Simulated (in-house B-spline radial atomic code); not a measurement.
Ionisation energies along the 48-electron series, configuration [Kr] 4d10 4f2, as differences of self-consistent energies. NIST's values go from ground level to ground level; the uncertainty of those that are theory runs from under 0.1 % in few-electron ions to several per cent in heavy many-electron ones. Computed with an all-electron radial atomic-structure program (B-spline basis): non-relativistic Hartree-Fock, average of the configuration, point nuclei.

This level leaves out relativity, spin-orbit splitting included, which matters for heavy ions.

```tsv
ion	configuration after	ionisation energy (eV)	IE/(q+1)² (eV)	-ε less Coulomb ΔSCF (eV)	tabulated value (eV)	tabulated kind	computed minus tabulated (eV)
Au31+	[Kr] 4d10 4f1	1146.4	1.1195	2.302	1150	tabulated theory	-4
Hg32+	[Kr] 4d10 4f1	1213.5	1.1144	2.3194	1220	tabulated theory	-6
Tl33+	[Kr] 4d10 4f1	1282.4	1.1094	2.3358	1290	tabulated theory	-8
Pb34+	[Kr] 4d10 4f1	1353.0	1.1045	2.3516	1360	tabulated theory	-7
Bi35+	[Kr] 4d10 4f1	1425.4	1.0998	2.3666	1440	tabulated theory	-15
Po36+	[Kr] 4d10 4f1	1499.5	1.0953	2.3809	1510	tabulated theory	-11
At37+	[Kr] 4d10 4f1	1575.3	1.0909	2.3945	1590	tabulated theory	-15
Rn38+	[Kr] 4d10 4f1	1652.8	1.0867	2.4076	1660	tabulated theory	-7
Fr39+	[Kr] 4d10 4f1	1732.1	1.0826	2.4202	1740	tabulated theory	-8
Ra40+	[Kr] 4d10 4f1	1813.1	1.0786	2.4322	1820	tabulated theory	-7
Ac41+	[Kr] 4d10 4f1	1895.8	1.0747	2.4438	1900	tabulated theory	-4
Th42+	[Kr] 4d10 4f1	1980.3	1.071	2.4549	1980	tabulated theory	0
Pa43+	[Kr] 4d10 4f1	2066.5	1.0674	2.4656	2060	tabulated theory	6
U44+	[Kr] 4d10 4f1	2154.4	1.0639	2.4759	2140	tabulated theory	14
Np45+	[Kr] 4d10 4f1	2244.0	1.0605	2.4859	2230	tabulated theory	14
Pu46+	[Kr] 4d10 4f1	2335.3	1.0572	2.4954	2310	tabulated theory	25
Am47+	[Kr] 4d10 4f1	2428.4	1.054	2.5047	2410	tabulated theory	18
Cm48+	[Kr] 4d10 4f1	2523.2	1.0509	2.5136	2490	tabulated theory	33
Bk49+	[Kr] 4d10 4f1	2619.7	1.0479	2.5222	2580	tabulated theory	40
Cf50+	[Kr] 4d10 4f1	2717.9	1.0449	2.5306	2670	tabulated theory	48
Es51+	[Kr] 4d10 4f1	2817.8	1.0421	2.5387	2760	tabulated theory	58
Fm52+	[Kr] 4d10 4f1	2919.5	1.0393	2.5465	2850	tabulated theory	69
Md53+	[Kr] 4d10 4f1	3022.8	1.0366	2.5541	2950	tabulated theory	73
No54+	[Kr] 4d10 4f1	3127.9	1.034	2.5614	3050	tabulated theory	78
```

Cost: 48 timed runs behind this took 0.05 to 0.17 s of wall time each (median 0.08 s), on one thread (processor not recorded).
